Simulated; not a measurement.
Results of a calculation; reference values are marked as such.
Species: Ba+. Configuration: [Xe] 6s1. Level of theory: scalar-relativistic Kohn-Sham, BLYP, spin-polarised, spherical densities, point nucleus; open shells are filled with parallel spins first (spin-orbit coupling, left out, can overturn this in heavy ions) (a radial shooting solver on a logarithmic mesh with Libxc functionals).

Unscreened Slater integrals over Kohn-Sham orbitals (cm^-1). They are taken over the spin-up orbitals.

| integral | value |
|---|---|
| F0(6s,6s) | 46127 |
| F0(6s,5p) | 56767 |
| G1(6s,5p) | 4794.4 |
| F0(6s,5s) | 57772 |
| G0(6s,5s) | 2591.7 |
| F0(6s,4d) | 60738 |
| G2(6s,4d) | 1706.8 |
| F0(5p,5p) | 103110 |
| F2(5p,5p) | 55421 |
| F0(5p,5s) | 110690 |
| G1(5p,5s) | 73654 |
| F0(5p,4d) | 129220 |
| F2(5p,4d) | 36503 |
| G1(5p,4d) | 10613 |
| G3(5p,4d) | 10193 |
| F0(5s,5s) | 120690 |
| F0(5s,4d) | 147560 |
| G2(5s,4d) | 16879 |
| F0(4d,4d) | 247050 |
| F2(4d,4d) | 125640 |
| F4(4d,4d) | 83842 |

Time and hardware: the run behind this needed 0.32 s of wall time on one thread (processor not recorded).
